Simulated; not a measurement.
The numbers below are computed, except where a source is named.
All-electron atom: Ac II in [Rn] 7s2. Level of theory: Dirac Kohn-Sham, LDA (Slater exchange, Perdew-Wang correlation), spin-unpolarised, spherical densities, finite nucleus; Fermi nuclear charge, rms radius 5.6697 fm (a radial shooting solver on a logarithmic mesh with Libxc functionals).

Spin-orbit splittings of the eigenvalues, e(l+1/2) - e(l-1/2), with zeta = 2 splitting/(2l+1) and mean radii in bohr:

shell,occ.,splitting (eV),zeta (eV),<r> j=l-1/2,<r> j=l+1/2
2p,6,3246,2164,0.04834,0.05816
3p,6,741.0,494.0,0.1456,0.1633
3d,10,153.0,61.22,0.1411,0.1464
4p,6,190.1,126.7,0.3367,0.3727
4d,10,35.26,14.10,0.3711,0.3822
4f,14,8.881,2.538,0.3761,0.3817
5p,6,42.94,28.63,0.7474,0.8282
5d,10,6.207,2.483,0.9450,0.9749
6p,6,6.909,4.606,1.796,2.027
6d,0,0.4967,0.1987,3.039,3.162
7p,0,0.9105,0.6070,4.691,5.191

The calculation behind this took 0.18 s (wall time) on one thread (processor not recorded).
